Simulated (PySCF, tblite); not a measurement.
Isomers of C6H3FN2S, one GFN2-xTB conformer each. Single-point energies are computed at PBE0/pcSseg-1 (PySCF, gas phase, no added dispersion term), electronic only.

**Question.** Rank them by PBE0/pcSseg-1 energy, lowest first (kJ/mol).
A. `Fc1cccc2snnc12`
B. `c1(cc2c(snn2)cc1)F`

**Answer.** B (0.0), A (9.3).

Neighbours about 10 kJ/mol apart or less (Fc1ccc2snnc2c1 and Fc1cccc2snnc12) can change places with a better method, another conformer or zero-point energy. GFN2-xTB itself gives, in the same order: 0.0, 9.0. Both levels put the same isomer lowest.

**Question.** Which frontier levels, dipoles and rotational constants go with these structures?

**Answer.** 
| SMILES | HOMO (eV, PBE0/pcSseg-1) | LUMO (eV) | dipole (D) | A, B, C (MHz) |
| --- | --- | --- | --- | --- |
| Fc1ccc2snnc2c1 | -7.48 | -2.17 | 3.31 | 3172, 836.8, 662.1 |
| Fc1cccc2snnc12 | -7.43 | -2.06 | 4.56 | 2127, 1134, 739.7 |

**Question.** What happens when harmonic zero-point energies from GFN2-xTB frequencies are added?

**Answer.** 
```csv
SMILES,ZPE (kJ/mol),electronic (kJ/mol),with ZPE (kJ/mol)
Fc1ccc2snnc2c1,208.4,0.0,0.0
Fc1cccc2snnc12,208.9,9.3,9.8
```

The zero-point energies span 0.5 kJ/mol. The order is unchanged.

Of two of the runs behind this (PBE0/pcSseg-1 NMR shielding; inputs of 13 atoms), the shorter took 33 s of wall time and the longer 1.7 min, on one thread (processor not recorded).
